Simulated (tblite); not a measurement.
Cycloundecanone, C11H20O.
Geometry (GFN2-xTB, Å), atoms numbered from 1 in this order:
```
atom  x, y, z in Å
O1    -1.014   -1.507    1.522
C2    -1.230   -1.295    0.355
C3    -0.437   -1.946   -0.758
C4     0.925   -2.489   -0.315
C5     1.822   -1.449    0.364
C6     2.206   -0.259   -0.527
C7     2.152    1.088    0.201
C8     0.756    1.508    0.670
C9    -0.206    1.785   -0.482
C10   -1.636    2.086   -0.030
C11   -2.354    0.945    0.696
C12   -2.363   -0.382   -0.080
H13   -0.328   -1.244   -1.585
H14   -1.048   -2.775   -1.131
H15    0.760   -3.303    0.394
H16    1.434   -2.901   -1.190
H17    1.309   -1.096    1.257
H18    2.728   -1.956    0.704
H19    3.223   -0.400   -0.902
H20    1.559   -0.217   -1.402
H21    2.810    1.039    1.072
H22    2.546    1.860   -0.466
H23    0.851    2.413    1.275
H24    0.341    0.733    1.312
H25    0.163    2.642   -1.052
H26   -0.224    0.933   -1.160
H27   -1.625    2.955    0.633
H28   -2.222    2.357   -0.913
H29   -3.382    1.266    0.877
H30   -1.897    0.765    1.671
H31   -3.284   -0.919    0.161
H32   -2.350   -0.207   -1.155
```

Level: GFN2-xTB in tblite, geometry and Hessian alike; calculated harmonic values, unscaled, isolated species. The method is semi-empirical: single wavenumbers can be off by several per cent or more. One conformer, not necessarily the lowest.

Harmonic wavenumbers (cm⁻¹): 77.6, 88.8, 135.6, 153.0, 176.8, 226.8, 244.9, 263.0, 280.1, 304.1, 320.6, 346.7, 386.1, 415.4, 471.7, 505.0, 530.7, 612.3, 728.4, 754.7, 790.4, 824.8, 839.4, 863.1, 886.1, 916.2, 933.3, 954.3, 982.2, 1012.8, 1033.2, 1038.7, 1052.1, 1073.0, 1096.7, 1106.2, 1124.7, 1135.7, 1149.7, 1155.7, 1159.9, 1166.2, 1179.0, 1202.1, 1208.1, 1247.0, 1268.7, 1282.0, 1294.1, 1301.2, 1310.4, 1323.9, 1335.6, 1349.6, 1350.7, 1358.8, 1363.9, 1370.2, 1380.2, 1442.8, 1457.2, 1478.4, 1485.6, 1489.7, 1492.5, 1493.8, 1499.0, 1507.9, 1515.6, 1759.9, 2941.5, 2951.1, 2955.2, 2957.5, 2960.5, 2961.9, 2964.1, 2965.4, 2973.4, 2976.7, 2979.9, 2983.0, 2987.6, 2993.7, 2997.4, 3006.9, 3008.0, 3024.7, 3026.6, 3034.5.

A = 1090, B = 885.4, C = 581.5 MHz; mass 168.151 u (most abundant isotopes); point group C1, symmetry number 1.

What is the zero-point energy?

½Σν̃ = 63857 cm⁻¹ = 763.90 kJ/mol.

Entropy at 400 K, 1 bar (ideal gas, RRHO, classical rotation)?

Translation 178.88, rotation 132.23, vibration 204.29: S = 515.4 J/(mol K).

And Cp and H(400 K) − H(0)?

Cp = 285.43 J/(mol K), of which vibrations give 252.18 (their classical limit is 90 R = 748.3); H(400 K) − H(0) = 59.56 kJ/mol without the zero-point energy, 46.25 from vibrations.

What must be added to the electronic energy to get the Gibbs energy at 400 K and 1 bar?

ZPE + [H(400 K) − H(0)] − T·S = 763.90 + 59.56 − 206.16 = 617.30 kJ/mol.

How do the functions run with temperature in this model?

| T (K) | S (J/(mol K)) | Cp (J/(mol K)) | H − H(0) (kJ/mol) | G − H(0) (kJ/mol) | ln q(vib) |
| --- | --- | --- | --- | --- | --- |
| 100 | 295.5 | 85.2 | 5.36 | -24.19 | 1.22 |
| 200 | 373.2 | 145.0 | 16.91 | -57.73 | 4.07 |
| 300 | 444.3 | 212.2 | 34.66 | -98.62 | 7.27 |
| 500 | 586.5 | 352.4 | 91.53 | -201.70 | 14.21 |
| 800 | 786.4 | 497.3 | 220.86 | -408.27 | 25.19 |
| 1000 | 904.5 | 560.6 | 326.97 | -577.57 | 32.38 |

q(vib) and H(0) count from the zero-point level.

Blend soft modes into free rotors: weight 1/[1 + (100 cm⁻¹/ν̃)⁴] for the oscillator and the rest for a rotor with moment μB/(μ + B), μ = h/(8π²ν), B = 10⁻⁴⁴ kg m². What vibrational entropy results?

197.27 J/(mol K) in place of 204.29, which changes −T·S at 400 K by +2.81 kJ/mol.

Which modes carry the vibrational entropy at 400 K?

77.6 cm⁻¹: 18.95; 88.8 cm⁻¹: 17.84; 135.6 cm⁻¹: 14.37; 153.0 cm⁻¹: 13.38; 176.8 cm⁻¹: 12.22; 226.8 cm⁻¹: 10.23 J/(mol K); the other 84 give 117.29 together.

Hindered rotation and anharmonicity are outside this model. Other conformers, if any are populated, would add a mixing term that is left out. The structure is chiral; the term R ln 2 for an equal mix with its mirror image is left out.

The GFN2-xTB harmonic vibrations run behind this (32 atoms in its input) needed 2.2 s of wall time on one thread of Intel Xeon Platinum 8488C. The host was shared with other jobs, which can slow a run.
